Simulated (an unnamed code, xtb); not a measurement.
Relative energy of two isomers of C4H8SSi

Structure a is `C#C[C@@H](S)[SiH2]C`, a singlet and structure b is `C#CC[Si@@H](C)S`, a singlet. Both are isolated molecules in the gas phase, relaxed with B3LYP/def2-SVP, each in the lowest conformer that the search found.

Runs give these differences E(b) − E(a): GFN2-xTB −19.5 kcal/mol; HF/STO-3G −22.5 kcal/mol (at GFN2-xTB geometries); r2SCAN-D4/def2-SVP −29.4 kcal/mol (at GFN2-xTB geometries).

**Question.** Estimate E(b) − E(a) at the level CCSD(T)/def2-SVP + ΔMP2/def2-TZVPP.

**Answer.** Calculated at CCSD(T)/def2-SVP + ΔMP2/def2-TZVPP: E(b) − E(a) = −29.3 kcal/mol, so structure b lies lower.

How the difference moves with the method:

| level | geometry | E(b) − E(a) (kcal/mol) | departure from the last row (kcal/mol) | job, with rough time for the two |
| --- | --- | --- | --- | --- |
| GFN2-xTB | GFN2-xTB | −19.5 | +9.7 | optimisation |
| HF/STO-3G | GFN2-xTB | −22.5 | +6.8 | single point, 0.97 s |
| r2SCAN-D4/def2-SVP | GFN2-xTB | −29.4 | −0.1 | single point, 11 s |
| B3LYP/def2-SVP | B3LYP/def2-SVP | −28.0 | +1.2 | optimisation, 2.2 min |
| HF/def2-SVP | B3LYP/def2-SVP | −30.2 | −1.0 | part of the CCSD(T) run |
| MP2/def2-SVP | B3LYP/def2-SVP | −27.8 | +1.5 | part of the CCSD(T) run |
| CCSD(T)/def2-SVP | B3LYP/def2-SVP | −26.9 | +2.4 | single point |
| CCSD(T)/def2-SVP + ΔMP2/def2-TZVPP | B3LYP/def2-SVP | −29.3 |  | single point, 2.2 min |

As drawn, b has 1 S–Si, 1 C–H in place of 1 C–S, 1 Si–H.

The levels shown agree on the order. The largest departure from CCSD(T)/def2-SVP + ΔMP2/def2-TZVPP is that of GFN2-xTB, 9.7 kcal/mol. The last row adds to CCSD(T) the change of the MP2 difference between the two basis sets, here −2.4 kcal/mol.

With thermal terms from frequencies at re-optimised GFN2-xTB minima (ideal gas, soft modes damped towards free rotors, one conformer each, 298.15 K, 1 atm): the zero-point term adds +1.8 kcal/mol; ΔH is −27.4 and ΔG −27.6 kcal/mol.

The correlated steps freeze 14 core orbitals. Programs: unnamed code, xtb 6.7.1; the last row on 2 threads of Arm Neoverse N1 on a shared host.
